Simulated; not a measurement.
`[CH3][Zn][F]` + HBr → `[F][Zn][Br]` + CH₄ at 700 K and 1 bar (ligand exchange at a Zn–C bond).

Program: an electronic-structure code. Geometries: PBE0-D4/def2-TZVP. ΔE: electronic, gas phase. CBS: MP2 limit from def2 TZ/QZ plus the TZ coupled-cluster correction, frozen cores. This one scheme is used for every species. For Br outer-core shells are correlated without core-valence functions, which leaves a few kJ/mol of doubt a bond. Scalar relativity is left out up to krypton.

```tsv
species	CCSD(T)/CBS energy (Eh)	H − E (kJ/mol)	S (J/(mol·K))
`[CH3][Zn][F]`	-1918.06698	145.8	346.6
HBr	-2573.91920	36.5	223.7
`[F][Zn][Br]`	-4451.58211	44.8	332.5
CH₄	-40.46206	145.9	224.0
```

H − E and S are ideal-gas, rigid-rotor, harmonic terms from PBE0-D4/def2-TZVP. 1 Eh = 2625.50 kJ/mol, R = 8.31446 J/(mol·K).

Question: By hand: ΔE, ΔH, ΔS and ΔG.

Answer: ΔE = (-4451.58211) + (-40.46206) − (-1918.06698) − (-2573.91920) = -0.05799 Eh = -152.3 kJ/mol. Δ(H − E) = 44.8 + 145.9 − 145.8 − 36.5 = 8.4, so ΔH = -143.9 kJ/mol. ΔS = 332.5 + 224.0 − 346.6 − 223.7 = -13.8 J/(mol·K). ΔG = -143.9 − 700 × (-13.8)/1000 = -134.2 kJ/mol.

Question: By hand: the equilibrium constant, and the temperature at which ΔG would vanish if ΔH and ΔS stayed fixed.

Answer: log₁₀ K = −ΔG/(RT ln 10) = 10.0. ΔG = 0 at ΔH/ΔS = 10428 K, far beyond where these terms or the molecules hold.

The number of gas molecules stays the same, so ΔS is small and ΔH decides. A doubt of 5 kJ/mol in ΔE shifts log₁₀ K by 0.4 here. These are equilibria of isolated gas molecules and say nothing of rates. Largest T1 diagnostic: 0.016 (customary marks: 0.02 for closed shells, 0.045 for open ones).

Wall times of runs on species here (2 to 6 atoms): PBE0-D4/def2-TZVP relaxation (4 runs), 0.85 to 8 s each; PBE0-D4/def2-TZVP vibrational analysis (4 runs), 1.7 to 23 s each. They ran on 2 to 4 threads of various AMD EPYC, Arm Neoverse and Intel Xeon processors (where recorded). Some hosts were shared, and the program was a development build.
